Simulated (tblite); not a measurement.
Problem. Write Cartesian coordinates for InChI=1S/C4H10NOP/c5-7-3-1-6-2-4-7/h1-5H2 as optimised with GFN2-xTB.

Solution. 
```xyz
17
C4H10NOP angstrom
N      2.3247   -0.3972   -0.9368
P      0.7028    0.0503   -1.1683
C     -0.2391   -1.2985   -0.2686
C     -1.5947   -0.7599    0.1861
O     -1.4882    0.2602    1.1483
C     -0.8867    1.4323    0.6523
C      0.5765    1.2355    0.2623
H      2.5106   -0.9519   -0.1072
H      2.7463   -0.8306   -1.7467
H     -0.3928   -2.1484   -0.9381
H      0.3347   -1.6332    0.6028
H     -2.1765   -1.5505    0.6695
H     -2.1547   -0.3945   -0.6895
H     -1.4523    1.8030   -0.2180
H     -0.9722    2.1623    1.4624
H      1.0117    2.1923   -0.0315
H      1.1430    0.8410    1.1109
```

Any rigid rotation of these coordinates is as good. Atoms count from 1 in this order. Of the pairs four or more bonds apart, H13···H14 is among the closest relative to their van der Waals radii: 2.35 Å, 98 % of the sum of Bondi's values. N1 (nitrogen bonded to P and 2 H) is pyramidal (angles 115.5°, 113.7° and 110.1°, sum 339.3°, 0.31 Å off the plane of its three neighbours). P2 (three-coordinate phosphorus) is pyramidal (angles 103.0°, 97.3° and 93.2°, sum 293.5°, 0.89 Å off the plane of its three neighbours). The 6-membered ring P2–C3–C4–O5–C6–C7 has internal angles of 93.2° to 113.3°; it is puckered, 0.28 Å rms from its mean plane, widest ring torsion 66°.

Bonds between heavy atoms (Å): N1–P2 1.698, P2–C3 1.875, C3–C4 1.528, C4–O5 1.406, O5–C6 1.408, C6–C7 1.527, P2–C7 1.862.

The geometry is computed with GFN2-xTB (gas phase).

Its GFN2-xTB frequencies are all real (lowest 135 cm⁻¹). One conformer, not necessarily the lowest (H–N1–P2–C3 -26° and 103°, N1–P2–C3–C4 154°, P2–C3–C4–O5 -65°, C3–C4–O5–C6 66°, C4–O5–C6–C7 -65°). 2 starts were optimised and ended at 0.00 and 4.11 kcal/mol (GFN2-xTB); the lowest of these is shown.
